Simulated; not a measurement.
`C[CH](C)[AlH][NH2]` + `C=C[CH2][GaH2]` → `[NH2][AlH][GaH2]` + `C=CCC(C)C`  (formal exchange of groups at the Al–C bond)

Calculated with an electronic-structure code (gas phase, PBE0-D4/def2-TZVP geometries, no zero-point term in ΔE). CCSD(T)/CBS is the MP2 limit (def2-TZVPP, def2-QZVPP) plus CCSD(T) − MP2 in def2-TZVPP, frozen cores. DFT in def2-TZVPP. B3LYP here is the variant with VWN-RPA as its local correlation; programs differ in this. For Ga outer-core shells are correlated without core-valence functions, which leaves a few kJ/mol of doubt a bond. Scalar relativity is left out up to krypton. One conformer a species, not always the lowest.

(1) Is it downhill or uphill in electronic energy at CCSD(T)/CBS, and by how much? (Best estimate.)

(2) What do these levels give: PBE-D4, B3LYP-D4, ωB97M-V, B2PLYP, r2SCAN, PBE0, MP2/def2-TZVPP, HF/def2-QZVPP, MP2/def2-QZVPP, HF/CBS(def2), MP2/CBS(def2), CCSD/CBS(def2)? (An estimate is asked.)

Largest T1 diagnostic among the species: 0.013.

Results:

(1) The program gave: Downhill: ΔE = -1.7 kcal/mol.

(2) The calculation gave: PBE-D4 -1.2, B3LYP-D4 -3.0, ωB97M-V -1.7, B2PLYP -2.2, r2SCAN 0.4, PBE0 -2.5, MP2/def2-TZVPP 0.8, HF/def2-QZVPP -9.7, MP2/def2-QZVPP 1.3, HF/CBS(def2) -9.7, MP2/CBS(def2) 1.7, CCSD/CBS(def2) -3.1 kcal/mol.

From PBE to PBE0 (25 % exact exchange), in def2-TZVPP and without D4, ΔE moves by −1.1 kcal/mol. In def2-TZVPP, CCSD(T) changes the Hartree–Fock value by +7.0 kcal/mol (the triples alone add +1.4 kcal/mol) and MP2 changes it by +10.4 kcal/mol.

Wall-clock times of runs on species here (8 to 18 atoms): PBE-D4/def2-TZVPP single point (4 runs), 2 to 7 s each on 2 to 4 threads, plus one NVIDIA H100 GPU for 2 of the runs; PBE0-D4/def2-TZVP vibrational analysis (3 runs), 80 s to 3.3 min each on 2 to 4 threads, plus one NVIDIA H100 GPU for one of the runs. They ran on various AMD EPYC and Arm Neoverse processors. The hosts and some GPUs were shared, so the times are rough. The program was a development build.
